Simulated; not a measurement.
All-electron atom: Hs in [Rn] 5f14 6d6 7s2.

Method: scalar-relativistic Kohn-Sham, exchange-only B88, spin-unpolarised, spherical densities, finite nucleus; Fermi nuclear charge, rms radius 5.97 fm (estimated from 0.836 A^(1/3) + 0.57 fm); computed with a radial shooting solver on a logarithmic mesh with Libxc functionals.

Energy parts (eV):
part                   energy
total             -1157046.54
kinetic            1486231.81
electron-nucleus  -3043304.00
Hartree             417216.66
exchange            -17191.00

Orbitals (lengths in bohr, moments of r in powers of bohr; <r^-3> diverges for s and p1/2):
| orbital | occ. | eigenvalue (eV) | <1/r> | <r^-3> |
|---|---|---|---|---|
| 1s | 2 | -174136.4 | 170.6 | - |
| 2s | 2 | -34818.84 | 40.31 | - |
| 2p | 6 | -26829.89 | 29.84 | 97460 |
| 3s | 2 | -9229.259 | 14.50 | - |
| 3p | 6 | -7085.226 | 11.65 | 25240 |
| 3d | 10 | -5678.622 | 10.56 | 2338 |
| 4s | 2 | -2574.197 | 6.352 | - |
| 4p | 6 | -1879.237 | 5.268 | 7201 |
| 4d | 10 | -1343.477 | 4.727 | 625.6 |
| 4f | 14 | -830.7438 | 4.376 | 146.4 |
| 5s | 2 | -636.9164 | 2.991 | - |
| 5p | 6 | -408.3271 | 2.478 | 1992 |
| 5d | 10 | -217.1047 | 2.104 | 150.1 |
| 5f | 14 | -41.8514 | 1.628 | 23.37 |
| 6s | 2 | -103.6318 | 1.319 | - |
| 6p | 6 | -46.1806 | 1.009 | 352.9 |
| 6d | 6 | -4.2668 | 0.6191 | 11.92 |
| 7s | 2 | -6.8930 | 0.4499 | - |

The highest occupied level is 6d at -4.267 eV. Summed over all electrons, <r^2> = 84.76 bohr^2, which gives a Langevin (diamagnetic) susceptibility term of -67.1 x 10^-6 cm^3/mol.

The run behind this took 0.25 s of wall time on one thread (processor not recorded).
